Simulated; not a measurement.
Two structures of C₂H₉ClSi, closed shell, reached by relaxing down either side of one saddle point (PBE0-D4/def2-TZVP). Energies are electronic, without zero-point energy. Computed with an electronic-structure code (basis: def2-TZVPP and def2-QZVPP); correlated methods freeze the cores. Extrapolation: Hartree–Fock as exp(−7.88 √X), correlation as X^−2.97. First:

```
atom    x (Å)    y (Å)    z (Å)
 Si1  -0.3441  -0.1935   1.4438
  C2   0.8893  -0.2998   0.0391
  C3   0.2992  -0.8672  -1.2490
  H4   0.2642   0.3731   2.6763
  H5  -1.4877   0.6950   1.0604
  H6  -0.9267  -1.5269   1.7529
  H7  -1.2412   2.0979  -0.1622
 Cl8  -0.9174   2.9760  -1.0449
  H9   1.2971   0.7014  -0.1356
 H10   1.7298  -0.9140   0.3803
 H11  -0.1081  -1.8699  -1.0961
 H12  -0.5090  -0.2376  -1.6293
 H13   1.0544  -0.9348  -2.0357
```

Second:

```xyz
13
angstrom
Si -1.4935 0.6756 1.8318
C 1.5632 -0.0971 -0.9815
C 0.2809 -0.8767 -1.2117
H -2.1087 1.1534 3.0914
H -2.3946 -0.2773 1.1453
H -0.1819 0.0457 2.1056
H 1.4794 0.5634 -0.1154
Cl -1.1959 2.2963 0.6050
H 1.8074 0.5280 -1.8436
H 2.4105 -0.7649 -0.8080
H 0.0373 -1.5087 -0.3535
H -0.5657 -0.2071 -1.3821
H 0.3617 -1.5307 -2.0833
```

Question: Which bonds change from the first to the second?

Answer: C₂H₈Si (CC[SiH3]) + HCl → SiH₃Cl ([SiH3][Cl]) + C₂H₆ (CC); bonds formed: Si1–Cl8, C2–H7; bonds broken: Si1–C2, H7–Cl8.

Question: Give the saddle point's structure and its height above each. (An estimate is asked for; the value comes from the calculation.)

Answer: By the calculation: 40.86 kcal/mol above the first and 64.96 kcal/mol above the second (CCSD(T) at an estimated basis limit (MP2 extrapolated from triple and quadruple zeta, plus CCSD(T) − MP2 in triple zeta)).
Si1  (-0.659, 0.206, 1.294)
C2  (0.784, 0.102, -0.284)
C3  (0.206, -0.913, -1.252)
H4  (-0.246, 0.959, 2.489)
H5  (-2.057, 0.110, 0.842)
H6  (-0.268, -1.213, 1.583)
H7  (0.086, 1.114, -0.025)
Cl8  (-0.877, 2.568, 0.266)
H9  (1.340, 0.879, -0.829)
H10  (1.504, -0.299, 0.432)
H11  (-0.275, -1.743, -0.730)
H12  (-0.533, -0.442, -1.902)
H13  (0.994, -1.329, -1.883)
(Å)

No T1 diagnostic of these runs exceeds 0.011.

Labels in which every atom is bracketed show which atoms are joined, not bond orders.

For scale, one of the runs: CCSD(T)/def2-TZVPP, 272 basis functions, launched by `dft run in.yaml --threads 8 --pin off --events-out ev --progress --plain --max-ram 19148MiB`. The run took 23 s on 8 CPU threads of an Intel Xeon 6975P-C (shared host), with 7.6 GiB of host memory at its peak.
